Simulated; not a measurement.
Numerical settings for the einsteinium ion Es2+, [Rn] 5f11. Method: scalar-relativistic Kohn-Sham, PBE, spin-unpolarised, spherical densities, finite nucleus; Fermi nuclear charge, rms radius 5.85 fm (estimated from 0.836 A^(1/3) + 0.57 fm); computed with a radial shooting solver on a logarithmic mesh with Libxc functionals. The defaults (mesh step 0.008 in ln r, mesh end at 40 bohr or more with all orbitals vanishing there, Anderson mixing 0.5 over 9 steps, residual threshold near 1e-9 with the energy settled to 1e-9 hartree or 1e-11 of itself, here a cap of 75 iterations) give E = -33793.820 hartree and 5f at -19.038 eV in 16 iterations. Run on one thread of a shared host, so times are rough (Intel(R) Xeon(R) Platinum 8488C): 0.19 s of CPU time, 0.19 s wall, 16 iterations on 2299 mesh points. Changes against that run (0 stands for a change within the tolerance of the run):

| setting | iterations | converged | E (mhartree) | e(5f) (meV) | CPU (s) |
|---|---|---|---|---|---|
| mesh step in ln r 0.003 | 16 | yes | 0 | 0 | 0.53 |
| mesh step in ln r 0.03 | 16 | yes | +0.0249 | -0.00368 | 0.06 |
| mesh step in ln r 0.2 | 4 | no | diverged | - | 0.02 |
| mesh end (bohr) 20 | 16 | yes | 0 | 0 | 0.2 |
| mesh end (bohr) 1 | 14 | level above zero | +3.61e+05 | +4.8e+05 | 0.16 |
| residual threshold 1e-13 | 30 | yes | 0 | 0 | 0.31 |
| residual threshold 1e-16 | 75 | no | 0 | 0 | 0.43 |
| mixing 0.01 | 42 | yes | 0 | 0 | 0.46 |
| linear mixing, mixing 0.2 | 75 | no | 0 | 0 | 0.7 |
| linear mixing, mixing 1 | 75 | no | +6.2e+05 | -1.51e+06 | 2.2 |
| mixing history 2 | 25 | yes | 0 | 0 | 0.26 |
| iteration cap 2 | 2 | no | +1.32e+03 | -2.94e+04 | 0.04 |

Settled on a wrong energy, with an occupied level pushed above zero by the early mesh end: mesh end (bohr) 1 (+361 hartree). Apart from these: no run marked as converged misses the energy by more than 1 mhartree. A mesh that ends early acts as a hard wall.
